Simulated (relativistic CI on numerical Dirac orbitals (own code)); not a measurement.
## What each ingredient does to the levels of Bh XLI

Base calculation: Dirac-Coulomb-Breit CI, separate exchange-only KLI orbitals for each configuration, model QED (radiative potential, 1s self-energy scaled to tabulated hydrogen-like ionisation energies), unscaled Slater integrals.

Configuration list (outside the closed core [Kr] 4d10): 4f14 5s2 5p5, 4f14 5s 5p6, 4f14 5s2 5p4 5d, 4f14 5s2 5p4 5f, 4f14 5s 5p5 5d, 4f14 5s2 5p4 5g, 4f14 5s 5p5 5f, 4f14 5s2 5p3 5d 5f, 4f13 5s2 5p6, 4f14 5s 5p5 5g, 4f14 5s2 5p4 6s, 4f14 5p6 5d, 4f14 5s 5p4 5d2, 4f14 5s2 5p4 6p, 4f14 5p6 5f, 4f14 5s2 5p3 5f 6s, 4f14 5p6 6s, 4f14 5s 5p4 5d 6s, 4f14 5s2 5p4 6d, 4f14 5s 5p5 6s, 4f13 5s2 5p5 5d, 4f14 5s2 5p3 5f 5g, 4f14 5p6 5g, 4f14 5s 5p4 5d 5g, 4f14 5p5 5d2, 4f14 5p4 5d3, 4f14 5p4 5d2 5f, 4f14 5p4 5d2 5g, 4f14 5s2 5p3 5d 6s, 4f14 5s2 5p2 5d2 6s, 4f14 5s2 5p2 5d 5f 6s, 4f14 5s 5p3 5d2 6s, 4f14 5s2 5p2 5d 5g 6s, 4f14 5s 5p3 5d 5f 6s, 4f14 5s2 5p3 6s2, 4f14 5s2 5p2 5d 6s2, 4f14 5s2 5p2 5f 6s2, 4f14 5s 5p3 5d 6s2, 4f14 5s2 5p2 5g 6s2, 4f14 5s 5p3 5f 6s2. Double excitations out of closed p, d and f shells are left out; levels of such configurations are missing from the list, as are those of other unlisted configurations, and high levels can miss mixing partners. These lack a partner that the ground configuration has and come out too high: 4f13 5s2 5p6, 4f14 5s2 5p4 6s, 4f14 5s2 5p4 6p, 4f14 5s2 5p4 6d, 4f13 5s2 5p5 5d.

Variants: (1) valence Slater integrals scaled by 0.9; (2) one mean potential for all configurations. Shifts of the energy above 4f14 5s2 5p5 2P°_3/2, in eV, for the lowest level and the first level of each name with at least 55 % of one term (blank where a level changes its place among those of its configuration and J or its character, or is not in the variant):

```
                   Level     Base    Δ(1)    Δ(2)
    4f14 5s2 5p5 2P°_3/2    0.000   0.000   0.000
  4f14 5s2 5p4 5d 2D_3/2  157.069  -0.205  -0.135
  4f14 5s2 5p4 5d 4F_9/2  179.384  +0.755  -0.132
  4f14 5s2 5p4 5d 2P_1/2  182.848  +0.536  -0.130
    4f14 5s2 5p5 2P°_1/2  190.634  +0.139  -0.025
      4f14 5s 5p6 2S_1/2  295.206  +1.309  -0.078
  4f14 5s2 5p4 5d 4D_1/2  331.975  +1.468  -0.127
  4f14 5s2 5p4 5d 2G_7/2  339.888  +0.676  -0.128
  4f14 5s2 5p4 5d 2G_9/2  371.701  +0.741  -0.126
 4f14 5s2 5p4 5f 4D°_1/2  376.972  +0.231  -0.283
4f14 5s2 5p4 5f 4G°_11/2  384.785  +0.216  -0.286
 4f14 5s2 5p4 5f 2F°_7/2  391.808  -0.541  -0.281
  4f14 5s 5p5 5d 4P°_1/2  440.253  +1.292  -0.231
  4f14 5s 5p5 5d 4P°_3/2  444.908  +0.872  -0.233
  4f14 5s2 5p4 6s 4P_5/2  452.974  +0.555  -0.447
  4f14 5s2 5p4 6s 2P_3/2  455.514  +0.301  -0.433
  4f14 5s 5p5 5d 2P°_1/2  458.919  -0.571  -0.239
  4f14 5s 5p5 5d 2F°_5/2  460.058  -0.684  -0.239
  4f14 5s2 5p4 6s 2S_1/2  461.499  -0.255  -0.450
  4f14 5s 5p5 5d 4F°_9/2  474.419  +1.073  -0.221
  4f14 5s 5p5 5d 4D°_7/2  481.792  +0.333  -0.225
  4f14 5s 5p5 5d 2F°_7/2  490.991  -0.501  -0.227
```

At this charge energies of transitions that change n are usually good to better than 1 %, and those within a shell (Δn = 0) to a few per cent.

Ionisation energy from the two ground configurations alone: base 1555.1 eV.

LS names give the leading component of a level, which can be under half, so a name can repeat, a term be missing and a line seem to break the LS rules.

Cost: 3 timed runs behind this took 5.4 to 6.9 s of wall time each, on one thread of AMD EPYC 9R45 (Zen 5). The hosts were shared with other jobs.
